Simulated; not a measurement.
Computed with an electronic-structure code on PBE0-D4/def2-TZVP structures; ΔE is electronic, products minus reactants. CCSD(T)/CBS is the MP2 limit (def2-TZVPP, def2-QZVPP) plus CCSD(T) − MP2 in def2-TZVPP, frozen cores. Functionals use def2-TZVPP. For Se outer-core shells are correlated without core-valence functions, which leaves a few kJ/mol of doubt a bond. Scalar relativity is left out up to krypton. One conformer a species, not always the lowest.

Consider the substitution at a C–C bond: `O=CC([SiH3])[SeH]` + `O[SiH2][SiH2]O` → `O=CO[SiH2][SiH2]O` + `[SiH3]C[SeH]`.

```json
{"level": "PBE0-D4", "ΔE (kJ/mol)": "-56.6", "difference from CCSD(T)/CBS": "-6.6"}
{"level": "PBE", "ΔE (kJ/mol)": "-56.1", "difference from CCSD(T)/CBS": "-6.1"}
{"level": "PBE0", "ΔE (kJ/mol)": "-57.3", "difference from CCSD(T)/CBS": "-7.3"}
{"level": "HF/def2-TZVPP", "ΔE (kJ/mol)": "-71.3", "difference from CCSD(T)/CBS": "-21.3"}
{"level": "SCS-MP2/def2-TZVPP", "ΔE (kJ/mol)": "-51.5", "difference from CCSD(T)/CBS": "-1.5"}
{"level": "CCSD(T)/def2-TZVPP", "ΔE (kJ/mol)": "-53.9", "difference from CCSD(T)/CBS": "-3.9"}
{"level": "HF/def2-QZVPP", "ΔE (kJ/mol)": "-71.7", "difference from CCSD(T)/CBS": "-21.7"}
{"level": "SCS-MP2/def2-QZVPP", "ΔE (kJ/mol)": "-49.4", "difference from CCSD(T)/CBS": "0.6"}
{"level": "HF/CBS(def2)", "ΔE (kJ/mol)": "-71.7", "difference from CCSD(T)/CBS": "-21.7"}
{"level": "MP2/CBS(def2)", "ΔE (kJ/mol)": "-44.2", "difference from CCSD(T)/CBS": "5.8"}
{"level": "CCSD(T)/CBS", "ΔE (kJ/mol)": "-50.0", "difference from CCSD(T)/CBS": "0"}
```

Largest T1 diagnostic among the species: 0.015.

In def2-TZVPP, CCSD(T) changes the Hartree–Fock value by +17.5 kJ/mol (the triples alone add +0.9 kJ/mol) and MP2 changes it by +23.2 kJ/mol.

CCSD(T)/CBS has its own doubt, a few kJ/mol and more with outer-core shells, so smaller differences from it don't rank the levels.

Wall times of runs on species here (9 to 12 atoms): PBE0-D4/def2-TZVPP single point (4 runs), 2.1 to 5 s each on 2 to 4 threads, plus one NVIDIA H100 GPU for one of the runs; PBE0-D4/def2-TZVP vibrational analysis (2 runs), 2.4 to 3 min each on 2 threads. They ran on AMD EPYC 7R13 or Arm Neoverse V1 (where recorded). Some hosts and some GPUs were shared, and the program was a development build.
